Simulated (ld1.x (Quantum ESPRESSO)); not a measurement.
## Building the TM potential for copper (Cu) (PBE, scalar-relativistic).

The input file (ld1.x (Quantum ESPRESSO) 7.5):

```
&input
   title='Cu', zed=29., rel=1, dft='PBE', iswitch=3,
   config='[Ar] 3d9.5 4s0 4p0',
   nld=3, rlderiv=2.40, eminld=-4.0, emaxld=5.0, deld=0.02
 /
 &inputp
   pseudotype=2, tm=.true., lloc=-2, rcloc=1.30,
   nlcc=.false.,
   file_pseudopw='Cu.UPF', file_wfcaegen='ae.wfc', file_wfcncgen='nc.wfc', file_beta='beta', file_chi='chi'
 /
3
4S  1  0   0.00   0.00  1.65  1.65  0.0
4P  2  1   0.00   0.00  2.20  2.20  0.0
3D  3  2   9.50   0.00  0.95  0.95  0.0
 &test
   configts(1)='3d9.5 4s0 4p0'
 /
```

Command:

```bash
ld1.x < Cu.in > Cu.out
```

Output (shortened: banner, matrices, multipoles, cross overlaps and the repeated all-electron block are left out):

```
Program LD1 v.7.5
     --------------------------- All-electron run ----------------------------

     Cu
     scalar relativistic calculation

     atomic number is 29.00
     dft =PBE   lsd =0 sic =0 latt =0  beta=0.20 tr2=1.0E-14
     Exchange-correlation= PBE
                           (   1   4   3   4   0   0   0)
     mesh =1199 r(mesh) = 100.25372 a.u. xmin = -7.00 dx = 0.01250
     1 Ry =  13.60569312 eV, c = 137.03599908

     n l     nl                  e(Ry)          e(Ha)          e(eV)
     1 0     1S 1( 2.00)      -651.7694      -325.8847     -8867.7748
     2 0     2S 1( 2.00)       -79.3017       -39.6509     -1078.9553
     2 1     2P 1( 6.00)       -68.6083       -34.3041      -933.4632
     3 0     3S 1( 2.00)        -9.6512        -4.8256      -131.3113
     3 1     3P 1( 6.00)        -6.5212        -3.2606       -88.7251
     3 2     3D 1( 9.50)        -1.5566        -0.7783       -21.1793
     4 0     4S 1( 0.00)        -1.2405        -0.6203       -16.8782
     4 1     4P 1( 0.00)        -0.7851        -0.3925       -10.6814

     final scf error:  2.0E-15 reached in  26 iterations

     Etot =   -3308.465613 Ry,   -1654.232806 Ha,  -45013.967838 eV

     Ekin =    3357.739358 Ry,    1678.869679 Ha,   45684.371298 eV
     Encl =   -7933.551707 Ry,   -3966.775853 Ha, -107941.469899 eV
     Eh   =    1401.647232 Ry,     700.823616 Ha,   19070.382102 eV
     Exc  =    -134.300496 Ry,     -67.150248 Ha,   -1827.251339 eV

     normalization and overlap integrals

     s(1S/1S) =  1.000000  <r> =   0.0521  <r2> =    0.0037  r(max) =   0.0341
     s(2S/2S) =  1.000000  <r> =   0.2352  <r2> =    0.0653  r(max) =   0.1960
     s(2P/2P) =  1.000000  <r> =   0.2064  <r2> =    0.0523  r(max) =   0.1585
     s(3S/3S) =  1.000000  <r> =   0.7116  <r2> =    0.5855  r(max) =   0.6112
     s(3P/3P) =  1.000000  <r> =   0.7482  <r2> =    0.6620  r(max) =   0.6189
     s(3D/3D) =  1.000000  <r> =   0.9640  <r2> =    1.2463  r(max) =   0.6036
     s(4S/4S) =  1.000000  <r> =   2.4215  <r2> =    6.7071  r(max) =   2.0293
     s(4P/4P) =  1.000000  <r> =   3.0390  <r2> =   10.6199  r(max) =   2.5414

     ------------------------ End of All-electron run ------------------------

     --------------------- Generating NC pseudopotential ---------------------

      Generating local potential from pseudized AE potential:
      Matching radius rcloc =   1.3000
      Enforcing V''(0)=0 (lloc=-2)

      Local pseudo, rcloc= 1.294 Estimated cut-off energy=    19.05 Ry

      Wfc   4S  rcut= 1.661  Using Troullier-Martins method

      Wfc   4P  rcut= 2.187  Using Troullier-Martins method

      Wfc   3D  rcut= 0.959  Using Troullier-Martins method

     ------------------- End of pseudopotential generation -------------------

     Computing logarithmic derivative in   2.40241
     Computing logarithmic derivative in   2.40241
     Computing the partial wave expansion
     R is outside the sphere for l=    0 j= 0.00
     R is outside the sphere for l=    1 j= 0.00
     R is outside the sphere for l=    2 j= 0.00

     ---------------------- Testing the pseudopotential ----------------------

     Cu
     scalar relativistic calculation

     atomic number is 29.00   valence charge is 11.00
     dft =PBE   lsd =0 sic =0 latt =0  beta=0.20 tr2=1.0E-14
     mesh =1199 r(mesh) = 100.25372 xmin = -7.00 dx = 0.01250

     n l     nl             e AE (Ry)        e PS (Ry)    De AE-PS (Ry)
     3 2     3D   1( 9.50)       -1.55665       -1.55665       -0.00000
     1 0     4S   1( 0.00)       -1.24053       -1.24053        0.00000
     2 1     4P   1( 0.00)       -0.78507       -0.78507       -0.00000

     eps = 1.6E-15  iter =  7

     Etot =   -3308.465613 Ry,   -1654.232806 Ha,  -45013.967838 eV
     Etotps =   -97.665926 Ry,     -48.832963 Ha,   -1328.812614 eV

     Ekin =     165.263397 Ry,      82.631698 Ha,    2248.523058 eV
     Encl =    -224.736404 Ry,    -112.368202 Ha,   -3057.694548 eV
     Ehrt =      87.363162 Ry,      43.681581 Ha,    1188.636371 eV
     Ecxc =     -15.123418 Ry,      -7.561709 Ha,    -205.764580 eV
     Epseu=    -110.432662 Ry,     -55.216331 Ha,   -1502.512916 eV

     ---------------------- End of pseudopotential test ----------------------
```

Generation and configuration tests took about 2 s on one core of a shared server CPU.

Transferability test of the new file with ld1.x, input:

```
&input
   title='Cu', zed=29., rel=1, dft='PBE', iswitch=2,
   config='[Ar] 3d9.5 4s0 4p0'
 /
 &test
   file_pseudo='Cu.UPF', nconf=8,
   configts(1)='3d9.5 4s0 4p0',
   configts(2)='3d10 4s1 4p0',
   configts(3)='3d10 4s0 4p0',
   configts(4)='3d9 4s0 4p0',
   configts(5)='3d9 4s2 4p0',
   configts(6)='3d9 4s1 4p0',
   configts(7)='3d10 4s0 4p1',
   configts(8)='3d9 4s1 4p1'
 /
```

```bash
ld1.x < Cu.test.in > Cu.test.out
```

Pseudopotential blocks of its output, shortened (energy terms left out; the distinct warnings before each block abridged to one line each):

```
     ---------------------- Testing the pseudopotential ----------------------

     n l     nl             e AE (Ry)        e PS (Ry)    De AE-PS (Ry)
     3 2     3D   1( 9.50)       -1.55665       -1.55665       -0.00000
     1 0     4S   1( 0.00)       -1.24053       -1.24053        0.00000
     2 1     4P   1( 0.00)       -0.78507       -0.78507       -0.00000

     eps = 2.8E-15  iter = 10

     Etot =   -3308.465613 Ry,   -1654.232806 Ha,  -45013.967838 eV
     Etotps =   -97.665925 Ry,     -48.832963 Ha,   -1328.812606 eV

     ---------------------- End of pseudopotential test ----------------------

          ---------------------- Testing the pseudopotential ----------------------

     n l     nl             e AE (Ry)        e PS (Ry)    De AE-PS (Ry)
     3 2     3D   1(10.00)       -0.37027       -0.37375        0.00348
     1 0     4S   1( 1.00)       -0.33878       -0.34281        0.00403
     2 1     4P   1( 0.00)       -0.05121       -0.05218        0.00097

     eps = 6.4E-15  iter = 30

     Etot =   -3309.701531 Ry,   -1654.850765 Ha,  -45030.783357 eV
     Etotps =   -98.906357 Ry,     -49.453179 Ha,   -1345.689542 eV
     dEtot_ae =      -1.235918 Ry
     dEtot_ps =      -1.240432 Ry,   Delta E=       0.004514 Ry

     ---------------------- End of pseudopotential test ----------------------

          BEWARE! Errors in PS-KS equations
     ---------------------- Testing the pseudopotential ----------------------

     n l     nl             e AE (Ry)        e PS (Ry)    De AE-PS (Ry)
     3 2     3D   1(10.00)       -1.00387       -1.00288       -0.00099
     1 0     4S   1( 0.00)       -0.87409       -0.87891        0.00482
     2 1     4P   1( 0.00)       -0.48142       -0.48460        0.00318

     eps = 4.5E-15  iter = 13

     Etot =   -3309.102669 Ry,   -1654.551334 Ha,  -45022.635421 eV
     Etotps =   -98.302607 Ry,     -49.151303 Ha,   -1337.475101 eV
     dEtot_ae =      -0.637056 Ry
     dEtot_ps =      -0.636682 Ry,   Delta E=      -0.000374 Ry

     ---------------------- End of pseudopotential test ----------------------

          BEWARE! Errors in PS-KS equations
     ---------------------- Testing the pseudopotential ----------------------

     n l     nl             e AE (Ry)        e PS (Ry)    De AE-PS (Ry)
     3 2     3D   1( 9.00)       -2.17762       -2.18368        0.00606  !
     1 0     4S   1( 0.00)       -1.64243       -1.63780       -0.00463
     2 1     4P   1( 0.00)       -1.12816       -1.12329       -0.00487

     eps = 1.9E-15  iter = 10

     Etot =   -3307.534761 Ry,   -1653.767381 Ha,  -45001.302955 eV
     Etotps =   -96.733755 Ry,     -48.366877 Ha,   -1316.129781 eV
     dEtot_ae =       0.930852 Ry
     dEtot_ps =       0.932170 Ry,   Delta E=      -0.001319 Ry

     ---------------------- End of pseudopotential test ----------------------

          ---------------------- Testing the pseudopotential ----------------------

     n l     nl             e AE (Ry)        e PS (Ry)    De AE-PS (Ry)
     3 2     3D   1( 9.00)       -0.69958       -0.71798        0.01840  !
     1 0     4S   1( 2.00)       -0.42717       -0.42787        0.00071
     2 1     4P   1( 0.00)       -0.08609       -0.08599       -0.00009

     eps = 9.4E-15  iter = 22

     Etot =   -3309.556741 Ry,   -1654.778371 Ha,  -45028.813395 eV
     Etotps =   -98.754205 Ry,     -49.377102 Ha,   -1343.619403 eV
     dEtot_ae =      -1.091128 Ry
     dEtot_ps =      -1.088280 Ry,   Delta E=      -0.002849 Ry

     ---------------------- End of pseudopotential test ----------------------

          ---------------------- Testing the pseudopotential ----------------------

     n l     nl             e AE (Ry)        e PS (Ry)    De AE-PS (Ry)
     3 2     3D   1( 9.00)       -1.38593       -1.39943        0.01350  !
     1 0     4S   1( 1.00)       -0.99920       -0.99894       -0.00026
     2 1     4P   1( 0.00)       -0.56486       -0.56393       -0.00093

     eps = 5.7E-15  iter = 38

     Etot =   -3308.850568 Ry,   -1654.425284 Ha,  -45019.205425 eV
     Etotps =   -98.047533 Ry,     -49.023767 Ha,   -1334.004651 eV
     dEtot_ae =      -0.384956 Ry
     dEtot_ps =      -0.381608 Ry,   Delta E=      -0.003347 Ry

     ---------------------- End of pseudopotential test ----------------------

          BEWARE! Errors in PS-KS equations
     ---------------------- Testing the pseudopotential ----------------------

     n l     nl             e AE (Ry)        e PS (Ry)    De AE-PS (Ry)
     3 2     3D   1(10.00)       -0.52571       -0.52545       -0.00026
     1 0     4S   1( 0.00)       -0.44612       -0.44935        0.00323
     2 1     4P   1( 1.00)       -0.12603       -0.12692        0.00088

     eps = 2.8E-15  iter = 16

     Etot =   -3309.397502 Ry,   -1654.698751 Ha,  -45026.646836 eV
     Etotps =   -98.599544 Ry,     -49.299772 Ha,   -1341.515134 eV
     dEtot_ae =      -0.931889 Ry
     dEtot_ps =      -0.933619 Ry,   Delta E=       0.001729 Ry

     ---------------------- End of pseudopotential test ----------------------

          ---------------------- Testing the pseudopotential ----------------------

     n l     nl             e AE (Ry)        e PS (Ry)    De AE-PS (Ry)
     3 2     3D   1( 9.00)       -0.85163       -0.86904        0.01742  !
     1 0     4S   1( 1.00)       -0.52491       -0.52558        0.00067
     2 1     4P   1( 1.00)       -0.15499       -0.15503        0.00005

     eps = 2.3E-15  iter = 28

     Etot =   -3309.200967 Ry,   -1654.600483 Ha,  -45023.972836 eV
     Etotps =   -98.397668 Ry,     -49.198834 Ha,   -1338.768472 eV
     dEtot_ae =      -0.735354 Ry
     dEtot_ps =      -0.731743 Ry,   Delta E=      -0.003611 Ry

     ---------------------- End of pseudopotential test ----------------------
```
